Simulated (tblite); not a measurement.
Compound: C₄H₉NO₂Si (charge +1 and doublet state).
Geometry (GFN2-xTB, Å), atoms numbered from 1 in this order:
```
atom  x, y, z in Å
O1    -1.3193    1.0319    0.9827
C2    -2.4615    0.8444    0.6477
O3    -2.8304   -0.1458   -0.1255
C4    -1.7517   -0.9149   -0.6541
C5    -0.5842   -0.9514    0.3116
N6     0.6231   -0.8230   -0.0086
C7     1.4290   -0.1229   -0.8166
Si8    2.7490    0.7684    0.5196
H9    -3.3172    1.4568    0.9540
H10   -1.4426   -0.4843   -1.6140
H11   -2.1433   -1.9248   -0.8091
H12   -0.7984   -1.3680    1.2932
H13    2.0548   -0.7502   -1.4434
H14    0.9827    0.7253   -1.3372
H15    3.5943    1.5041   -0.4169
H16    1.8538    1.5618    1.3511
H17    3.3549   -0.3952    1.1556
```

The geometry is computed with GFN2-xTB (gas phase). This method treats the open shell by occupation alone, without spin polarisation.

Masses are those of the commonest isotopes; rigid-rotor values at the optimised geometry. The values belong to one conformer with, in the numbering `[O+:1]=[CH:2][O:3][CH2:4]/[CH:5]=[N:6]\[CH2:7][SiH3:8]`, O1–C2–O3–C4 -6°, C2–O3–C4–C5 32°, O3–C4–C5–N6 -137°, C5–N6–C7–Si8 122°.

(1) Give the principal moments of inertia and the rotational constants in MHz.

(2) Classify the top.

(3) Is it planar, by Δ = Ic − Ia − Ib?

(4) Give the other two planar moments, Paa and Pbb, and the rms extents of the mass along the axes.

Answers

(1) Ia = 134.17, Ib = 589.16, Ic = 674.17 u·Å²; 505379 MHz·u·Å²/I gives A = 3767, B = 857.8, C = 749.6 MHz.

(2) A near-prolate asymmetric top: κ = (2 × 857.8 − 3767 − 749.6)/(3767 − 749.6) = -0.93.

(3) Not planar: Δ = Ic − Ia − Ib = -49.16 u·Å². For a rigid frame Δ = −2 Σ m c², so Σ m c² = 24.58 u·Å² lies off the ab plane: 10.46 from hydrogen and 14.12 from heavier atoms. The atom farthest from that plane is 1.73 Å away.

(4) Paa = Σ m a² = (Ib + Ic − Ia)/2 = 564.58 and Pbb = Σ m b² = (Ia + Ic − Ib)/2 = 109.59 u·Å². With the mass M = 131.04 u, the rms extents √(P/M) along a, b and c are 2.08, 0.91, 0.43 Å.

For this open shell read J as N, the rotation without spin; fine and hyperfine splittings come on top. Its GFN2-xTB frequencies are all real (lowest 34 cm⁻¹). No vibrational averaging or centrifugal distortion is included, and the geometry carries the error of its method.

On Arm Neoverse V2, one thread, no GPU, on a shared host, this took 1.3 s. That covers the optimisation of the geometry.
